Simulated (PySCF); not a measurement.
Here is a job for PySCF.
```python
from pyscf import gto, scf, dft, solvent

mol = gto.Mole()
mol.atom = '''
    B     0.74876336    0.37080981   -0.20518023
    H     1.70884926   -0.24377183   -0.52030380
    C     0.80843910    1.11867143    1.21087965
    H     1.53244600    1.93048857    1.16183246
    H     1.12942402    0.46681741    2.02271045
    H    -0.14164119    1.56529380    1.50544390
    C    -0.03163579    1.13545533   -1.38140737
    H     0.56128551    1.99329240   -1.69488023
    H    -1.00331780    1.52807147   -1.07806736
    H    -0.18624471    0.52787035   -2.27448840
    S    -0.58996990   -1.31731841    0.22296149
    H    -1.65781279   -0.54197650    0.41382356
    H    -0.90810663   -1.52780070   -1.05438700
'''
mol.basis = '6-31g*'
mol.verbose = 4
mol.build()

mf = dft.RKS(mol)
mf.xc = 'm062x'
mf = mf.PCM()
mf.with_solvent.method = 'IEF-PCM'
mf.with_solvent.eps = 35.688
mf.kernel()
mf.analyze()
```

### Question
Give the dipole moment at the level M062X/6-31G*, IEF-PCM(acetonitrile) (PySCF).

### Answer
3.78 D

### Question
Estimate the number of basis functions that M062X/6-31G*, IEF-PCM(acetonitrile) returns for this input.

### Answer
78

### Question
Estimate the nuclear repulsion energy that M062X/6-31G*, IEF-PCM(acetonitrile) returns for this input.

### Answer
159.2545 Eh

### Question
What HOMO energy does M062X/6-31G*, IEF-PCM(acetonitrile) give?

### Answer
-9.08 eV

### Question
What HOMO-LUMO gap does M062X/6-31G*, IEF-PCM(acetonitrile) give?

### Answer
10.74 eV
